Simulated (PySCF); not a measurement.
# Md(81+) (mendelevium, charge +81) across methods

[Ar] 3d2, high-spin 3F determinant. All numbers are calculated (PySCF 2.14, scalar relativity by spin-free X2C-1e, in an uncontracted even-tempered set (16 s from 30 bohr⁻², ratio 2.5; 13 p from 39 bohr⁻², ratio 2.5; 7 d from 39 bohr⁻², ratio 2.5; 4 f from 140 bohr⁻², ratio 2.7; 3 g from 200 bohr⁻², ratio 2.7)).

```csv
method,E (hartree),mean ε 3p α (eV),mean ε 3p β (eV),mean ε 3d α (eV),Σ⟨r²⟩ (bohr²),⟨S²⟩
r2SCAN,-27446.51,-12151.0,-12129.7,-11085.5,0.1960,2.000
UHF,-27441.33908,-12250.1,-12210.8,-11179.7,0.1960,2.000
LDA,-27426.78,-12135.4,-12116.9,-11070.5,0.1961,2.000
r2SCANh,-27446.09,-12161.0,-12138.0,-11095.1,0.1960,2.000
M06-L,-27444.42,-12150.1,-12130.8,-11084.4,0.1960,2.000
PBE,-27447.84,-12138.9,-12120.7,-11075.3,0.1960,2.000
PBE0,-27446.45,-12167.2,-12143.8,-11101.7,0.1960,2.000
```

Spin-orbit coupling is strong in this species (close to jj coupling), so the high-spin LS determinant is a model state, not a physical level.
